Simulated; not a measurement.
The cluster KC₄. Total charge 0; doublet. Geometry r2SCAN-D4/def2-SVP.

| atom | x (Å) | y (Å) | z (Å) |
| --- | --- | --- | --- |
| K1 | 1.731 | 0.107 | -1.101 |
| C2 | -0.427 | 0.555 | 0.651 |
| C3 | -0.766 | -0.572 | 0.008 |
| C4 | 0.214 | 1.560 | 1.137 |
| C5 | -0.752 | -1.651 | -0.696 |

The 6-31G sets use Cartesian d functions. B3LYP takes the VWN-RPA correlation. HSE06 is defined as in plane-wave codes, on full-range PBE exchange. The structure comes from a short search, and lower isomers may exist.

Question: Estimate the α-spin orbital energies around the gap (eV) with PBE-D4/def2-SVP, PBE-D4/def2-TZVP, B97M-V/def2-TZVP, B3LYP-D4/6-31G, HSE06-D4/def2-TZVP.

Answer: 
```
orbital  PBE-D4/def2-SVP  PBE-D4/def2-TZVP  B97M-V/def2-TZVP  B3LYP-D4/6-31G  HSE06-D4/def2-TZVP
 HOMO−9           -19.88            -19.58            -20.48          -21.35              -21.23
 HOMO−8           -19.06            -19.14            -20.24          -21.02              -20.97
 HOMO−7           -17.25            -17.53            -18.89          -19.68              -19.65
 HOMO−6           -14.42            -14.61            -15.53          -16.30              -16.25
 HOMO−5            -8.49             -8.60             -8.78           -9.47               -9.56
 HOMO−4            -8.18             -8.28             -8.52           -9.19               -9.25
 HOMO−3            -6.27             -6.51             -7.11           -7.33               -7.65
 HOMO−2            -5.91             -6.10             -6.62           -6.94               -7.23
 HOMO−1            -5.81             -5.93             -5.98           -6.39               -6.62
   HOMO            -5.34             -5.47             -5.59           -6.04               -6.12
   LUMO            -2.01             -2.03             -1.81           -1.76               -1.75
 LUMO+1            -1.35             -1.50             -1.16           -0.53               -0.98
 LUMO+2            -1.04             -1.19             -0.93           -0.26               -0.72
 LUMO+3            -0.13             -0.13              0.04           -0.01                0.09
 LUMO+4             0.03             -0.02              0.15            0.02                0.21
 LUMO+5             0.38              0.33              0.48            0.40                0.55
 β HOMO            -5.14             -5.29             -5.38           -5.83               -5.91
 β LUMO            -4.80             -4.91             -4.47           -3.89               -4.26
```

Timing: 5 timed runs behind this (inputs of 5 atoms) took 4.1 to 38 s of wall time each (median 8.5 s), on 2 threads of Arm Neoverse V2. For example: B3LYP-D4/6-31G single point, 4.1 s; PBE-D4/def2-SVP single point, 4.3 s; PBE-D4/def2-TZVP single point, 8.5 s; B97M-V/def2-TZVP single point, 38 s. Launch command: `dft run in.yaml --threads 2 --pin off --events-out ev --progress --plain --max-ram 4352MiB`. The times give a sense of scale, and aren't a controlled comparison. The hosts were shared with other jobs. The program was a development build.
